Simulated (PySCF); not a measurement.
Caution: the unrestricted state is spin-contaminated (⟨S²⟩ = 1.60). The doublet was imposed; the ground state of Co(OH)2 is the high-spin quartet.

Z-matrix (Å, degrees):
```
Co
O 1 1.7251
H 2 0.9632 1 133.46
O 1 1.7252 3 163.68 2 -178.01
H 4 0.9632 1 133.40 3 176.40
```
Charge 0, spin multiplicity 2.

**Question.** Predict the spin population on the central atom (Mulliken), highest occupied spin orbital and charge on the central atom (meta-Löwdin) from r2SCAN-D4/def2-TZVP // r2SCAN-D4/def2-SVP run with PySCF 2.14.0.

**Answer.** 
| Item | Result |
|---|---|
| spin population on the central atom (Mulliken) | 1.17 |
| highest occupied spin orbital | -5.88 eV |
| charge on the central atom (meta-Löwdin) | 0.96 e |
